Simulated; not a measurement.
Reactions of C2H5FGeO (`OC(F)=[CH][GeH3]`).

Isolated molecules relaxed with PBE0-D4/def2-TZVP; ΔE leaves out vibrations. CBS: MP2 limit from def2 TZ/QZ plus the TZ coupled-cluster correction, frozen cores. This one scheme is used for every species. Double bonds are as drawn, so ΔE can hold a change between cis and trans. DFT in def2-TZVPP. For Ge outer-core shells are correlated without core-valence functions, which leaves a few kJ/mol of doubt a bond. Scalar relativity is left out up to krypton. One conformer a species, not always the lowest.

```
                                                           reaction  MP2/CBS(def2) (kJ/mol)  B2PLYP (kJ/mol)  CCSD(T)/CBS(def2) (kJ/mol)
              `O/C(F)=[CH]\[GeH3]` + H₂O → `[OH][GeH3]` + `C=C(O)F`                     -16              -30                         -18
           `O/C(F)=[CH]\[GeH3]` + `OCS` → `OC[S][GeH3]` + `C=C(O)F`                     -54              -54                         -53
`O/C(F)=[CH]\[GeH3]` + `B1O[SiH2]1` → `[GeH3][SiH]1BO1` + `C=C(O)F`                     -19              -24                         -24
            `O/C(F)=[CH]\[GeH3]` + `BN` → `B[NH][GeH3]` + `C=C(O)F`                      -1               -4                          -3
               `O/C(F)=[CH]\[GeH3]` + H–F → `[F][GeH3]` + `C=C(O)F`                     -46              -67                         -51
       `O/C(F)=[CH]\[GeH3]` + `NC#CO` → `NC#C[O][GeH3]` + `C=C(O)F`                     -35              -41                         -34
```

Largest T1 diagnostic: 0.017, for `B1O[SiH2]1`.

Wall times of runs on species here (2 to 10 atoms): PBE0-D4/def2-TZVPP single point (14 runs), 0.15 to 5.5 s each; PBE0-D4/def2-TZVP relaxation (14 runs), 0.76 to 59 s each; CCSD(T)/def2-TZVPP single point (14 runs), 0.25 s to 6.4 min each; PBE0-D4/def2-TZVP vibrational analysis (12 runs), 0.8 s to 4.5 min each. They ran on 2 to 4 threads of various AMD EPYC, Arm Neoverse and Intel Xeon processors (where recorded). Some hosts were shared, and the program was a development build.
